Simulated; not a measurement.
The numbers below are computed, except where a source is named.
Pu V, 90 electrons, occupied as [Rn] 5f4 (the NIST ground configuration). Code: a radial shooting solver on a logarithmic mesh with Libxc functionals. Model: scalar-relativistic Kohn-Sham, exchange-only LDA, spin-polarised, spherical densities, finite nucleus; open shells are filled with parallel spins first (spin-orbit coupling, left out, can overturn this in heavy ions); Fermi nuclear charge, rms radius 5.8948 fm.

Normalised radial functions P(r) = r R(r), r in bohr:

r          5d down  5f down
0.0006182   0.0000   0.0000
0.0008312   0.0000   0.0000
0.001109    0.0000   0.0000
0.001491    0.0001   0.0000
0.001988    0.0002   0.0000
0.002673    0.0004   0.0000
0.003565    0.0008   0.0000
0.004793    0.0018   0.0000
0.006393    0.0039   0.0000
0.008595    0.0083   0.0001
0.01146     0.0171   0.0002
0.01541     0.0349   0.0007
0.02056     0.0677   0.0019
0.02764     0.1271   0.0051
0.03686     0.2186   0.0130
0.04956     0.3452   0.0318
0.0661      0.4667   0.0707
0.08887     0.5032   0.1453
0.1185      0.3373   0.2591
0.1594     -0.0853   0.3981
0.2125     -0.5609   0.4862
0.2858     -0.6998   0.4187
0.3811     -0.2174   0.1312
0.5124      0.6574  -0.3326
0.6834      1.2328  -0.7566
0.9189      1.1510  -0.9587
1.226       0.6736  -0.8827
1.648       0.2456  -0.6347
2.198       0.0557  -0.3650
2.955       0.0064  -0.1540
3.941       0.0003  -0.0450
5.298       0.0000  -0.0073

5d down: eigenvalue -146.51 eV, 2 radial nodes at r = 0.152, 0.412 bohr, <r> = 0.838 bohr, 90 % of the charge inside 1.22 bohr. 5f down (empty): eigenvalue -40.106 eV, 1 radial node at r = 0.417 bohr, <r> = 1.24 bohr, 90 % of the charge inside 1.96 bohr.

Timing: the calculation behind this took 0.28 s (wall time) on one thread (processor not recorded).
